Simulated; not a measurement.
Isolated molecules relaxed with PBE0-D4/def2-TZVP; ΔE leaves out vibrations. CCSD(T)/CBS adds triple-zeta CCSD(T) − MP2 to the extrapolated MP2 energy (def2 sets, frozen cores). Functionals use def2-TZVPP. B3LYP here is the variant with VWN-RPA as its local correlation; programs differ in this. For Ge outer-core shells are correlated without core-valence functions, which leaves a few kJ/mol of doubt a bond. Scalar relativity is left out up to krypton. One conformer a species, not always the lowest.

Reaction (redistribution): `[NH2][GeH]1[CH2][S]1` + `[SiH3][SiH2]N[SiH2]Cl` → `[SiH3][GeH]1[CH2][S]1` + `N[SiH2]N[SiH2]Cl`

(1) Is it downhill or uphill in electronic energy at CCSD(T)/CBS, and by how much? (Best estimate.)

(2) What do these levels give: PBE-D4, PBE0-D4, ωB97X-V, B2PLYP, PBE, r2SCAN, B3LYP, SCS-MP2/def2-TZVPP, MP2/def2-QZVPP, SCS-MP2/def2-QZVPP, HF/CBS(def2), CCSD/CBS(def2)? (Best estimate.)

Largest T1 diagnostic among the species: 0.013.

## Answers

(1) Computed: Downhill: ΔE = -90.4 kJ/mol.

(2) Computed: PBE-D4 -80.6, PBE0-D4 -83.8, ωB97X-V -83.1, B2PLYP -91.9, PBE -83.2, r2SCAN -88.8, B3LYP -92.8, SCS-MP2/def2-TZVPP -90.0, MP2/def2-QZVPP -94.9, SCS-MP2/def2-QZVPP -92.2, HF/CBS(def2) -93.2, CCSD/CBS(def2) -91.8 kJ/mol.

The D4 term adds +4.1 kJ/mol with B3LYP and +2.3 kJ/mol with PBE0; it sums over pairs of atoms, weighted by their polarisabilities, and B3LYP, whose exchange is more repulsive, gets the larger term.

Wall-clock times of runs on species here (9 to 13 atoms): PBE-D4/def2-TZVPP single point (4 runs), 0.95 to 5.5 s each; wB97X-V/def2-TZVPP single point (4 runs), 2.9 to 13 s each; PBE0-D4/def2-TZVP relaxation (4 runs), 16 s to 3 min each; PBE0-D4/def2-TZVP vibrational analysis, 6.3 min. They ran on 4 threads of AMD EPYC 9R45 or Arm Neoverse V1 (where recorded). Some hosts were shared, so the times are rough. The program was a development build.
